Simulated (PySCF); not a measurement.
Geometries of 3 isomers of C6H9F, from PBE0-D3(BJ)/def2-SVP geometry optimisation, gas phase in PySCF. One conformer each, no zero-point energy, no frequencies.

**Question.** Which isomer lies lowest at this level?
A.
```xyz
16
angstrom
C      3.247    0.043   -0.069
C      2.001    0.406    0.092
C      0.755    0.772    0.270
C     -0.230    0.056    1.151
C     -1.256   -0.758    0.371
C     -2.142    0.056   -0.542
F     -2.055   -1.412    1.292
H      4.043    0.435    0.574
H      3.536   -0.664   -0.855
H      0.401    1.657   -0.276
H     -0.777    0.785    1.773
H      0.296   -0.627    1.834
H     -0.726   -1.533   -0.212
H     -2.902   -0.590   -1.003
H     -1.555    0.524   -1.345
H     -2.658    0.847    0.025
```
B.
```xyz
16
angstrom
F      0.049    2.710   -1.059
C      0.169    1.415   -0.733
C      1.365    0.825   -0.717
C      1.533   -0.613   -0.321
C      0.294   -1.159    0.382
C     -0.977   -0.758   -0.357
C     -1.128    0.760   -0.403
H      2.240    1.415   -1.003
H      1.760   -1.221   -1.217
H      2.416   -0.716    0.332
H      0.254   -0.758    1.410
H      0.360   -2.254    0.474
H     -0.932   -1.147   -1.389
H     -1.865   -1.211    0.110
H     -1.494    1.154    0.563
H     -1.876    1.066   -1.154
```
C.
```xyz
16
angstrom
C     -1.659   -0.960   -0.359
C     -0.489   -0.108   -0.831
C      0.848   -0.874   -0.727
C      1.397   -0.439    0.602
C      0.766    0.642    1.067
C     -0.279    1.107    0.098
F     -1.443    1.501    0.725
H     -1.493   -1.326    0.666
H     -2.595   -0.385   -0.360
H     -1.786   -1.832   -1.018
H     -0.680    0.223   -1.864
H      1.543   -0.586   -1.538
H      0.719   -1.966   -0.807
H      2.235   -0.937    1.095
H      0.991    1.180    1.990
H      0.079    1.989   -0.467
```

**Answer.** B. That is `C1=C(CCCC1)F`, 8.0 kcal/mol below the next.

| SMILES | atoms numbered as above | E (Eh) | relative (kcal/mol) | relative (kJ/mol) | dipole (D) |
| --- | --- | --- | --- | --- | --- |
| FC1=CCCCC1 | [F:1][C:2]1=[CH:3][CH2:4][CH2:5][CH2:6][CH2:7]1 | -333.28148 | 0.0 | 0.0 | 1.71 |
| C[C@@H]1CC=C[C@@H]1F | [CH3:1][C@@H:2]1[CH2:3][CH:4]=[CH:5][C@@H:6]1[F:7] | -333.26875 | 8.0 | 33.4 | 1.87 |
| C=C=CC[C@H](C)F | [CH2:1]=[C:2]=[CH:3][CH2:4][C@H:5]([CH3:6])[F:7] | -333.21966 | 38.8 | 162.3 | 1.59 |

As drawn, the highest has cumulated double bonds, which the lowest lacks.

Time and hardware: 3 timed runs behind this (PBE0-D3(BJ)/def2-SVP geometry optimisation; inputs of 16 atoms) took 39 to 53 s of wall time each, on one thread of Arm Neoverse V2 or Intel Xeon 6975P-C (where recorded). Some hosts were shared with other jobs.
